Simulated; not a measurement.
All-electron atom: the rhenium ion Re9+ in [Kr] 4d10 4f(5/2: 6, 7/2: 7) 5s2 5p(1/2: 2, 3/2: 3) (not the ground configuration).

All-electron calculation, Dirac Kohn-Sham, BLYP, spin-unpolarised, spherical densities, finite nucleus; Fermi nuclear charge, rms radius 5.3698 fm. Program: a radial shooting solver on a logarithmic mesh with Libxc functionals.

Energy parts (eV):
total: -454253.22
kinetic: 513562.37
electron-nucleus: -1126243.00
Hartree: 167366.33
exchange-correlation: -8938.92

Orbitals (lengths in bohr, moments of r in powers of bohr):
| orbital | occ. | eigenvalue (eV) | <r> | <1/r> | <r^4> |
|---|---|---|---|---|---|
| 1s1/2 | 2 | -71692.35 | 0.01804 | 88.71 | 5.461e-07 |
| 2s1/2 | 2 | -12549.22 | 0.07559 | 21.63 | 0.00008126 |
| 2p1/2 | 2 | -12017.64 | 0.06246 | 21.60 | 0.00004879 |
| 2p3/2 | 4 | -10577.63 | 0.07053 | 18.04 | 0.00007193 |
| 3s1/2 | 2 | -3022.670 | 0.1969 | 7.942 | 0.002992 |
| 3p1/2 | 2 | -2784.740 | 0.1869 | 7.859 | 0.002632 |
| 3p3/2 | 4 | -2471.977 | 0.2019 | 6.937 | 0.003508 |
| 3d3/2 | 4 | -2071.256 | 0.1765 | 6.832 | 0.002369 |
| 3d5/2 | 6 | -2003.351 | 0.1810 | 6.615 | 0.002585 |
| 4s1/2 | 2 | -749.4322 | 0.4395 | 3.351 | 0.06901 |
| 4p1/2 | 2 | -649.9588 | 0.4437 | 3.243 | 0.07478 |
| 4p3/2 | 4 | -576.4422 | 0.4767 | 2.923 | 0.09915 |
| 4d3/2 | 4 | -412.7239 | 0.4900 | 2.716 | 0.1232 |
| 4d5/2 | 6 | -399.0474 | 0.5010 | 2.640 | 0.1343 |
| 5s1/2 | 2 | -222.3947 | 0.9822 | 1.386 | 1.634 |
| 4f5/2 | 6 | -191.9744 | 0.5502 | 2.243 | 0.2745 |
| 5p1/2 | 2 | -189.6819 | 1.047 | 1.285 | 2.154 |
| 4f7/2 | 7 | -189.3034 | 0.5571 | 2.215 | 0.2882 |
| 5p3/2 | 3 | -175.8700 | 1.117 | 1.185 | 2.773 |

The highest occupied level is 5p3/2 at -175.87 eV. The density falls to 0.001 e/bohr^3 at r = 2.36 bohr.

The run behind this needed 0.2 s (wall time) on one thread (processor not recorded).
